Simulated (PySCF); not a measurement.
Gas-phase equilibrium of 1 mol NH3, 75 mol H2 at 1600 K and 0.00133 bar, among 8 species (NH, N2, H, H2, N2H2, N, NH3, NH2). Only gases are allowed; each row takes one source of thermochemistry for all species, and Cantera finds the minimum.

Energies from PySCF (xtb for GFN2), thermal terms from the rigid-rotor harmonic-oscillator model, ideal gas at 1 bar. Table values come from the NASA 1993 polynomials. † marks an energy on the PBE0/def2-TZVP geometry and frequencies; other levels use their own. MP2 and CCSD(T) freeze the core. Open shells (unrestricted) among the columns below: H (multiplicity 2); the rest are closed-shell singlets. GFN2 has no spin-polarisation term. B3LYP is the form with VWN-RPA correlation. MP2 isn't extrapolated to the basis-set limit. CCSD(T) isn't extrapolated to the basis-set limit. The harmonic model lacks anharmonicity and excited electronic states, which grow with temperature; levels with a mode under 35 cm⁻¹ are left out.

Molecules larger than those listed are left out. Table species left out: N2H4.

With table thermochemistry: H2 0.99, N2 0.0065, H 0.0015, NH3 5.0e-9.

Question: How far does the composition move with the other sources (B3LYP/def2-TZVP†, CCSD(T)/def2-SVP†, GFN2-xTB, M06-2X/def2-TZVP†, MP2/def2-TZVPP†, r2SCAN/def2-TZVP†)?

Answer: 
```csv
thermochemistry,x H2,x N2,x H,x NH3
table,0.99,0.0065,0.0015,5.0e-9
B3LYP/def2-TZVP†,0.99,0.0065,0.0014,3.3e-9
CCSD(T)/def2-SVP†,0.99,0.0065,0.0040,7.8e-10
GFN2-xTB,0.99,0.0065,0.00016,6.5e-6
M06-2X/def2-TZVP†,0.99,0.0065,0.0020,3.0e-9
MP2/def2-TZVPP†,0.99,0.0065,0.0040,3.0e-9
r2SCAN/def2-TZVP†,0.99,0.0065,0.0021,6.6e-9
```
The most sensitive of these is NH3: it spans a factor of 10^3.9 over these rows; at this temperature one factor of ten is RT ln 10 = 31 kJ/mol.
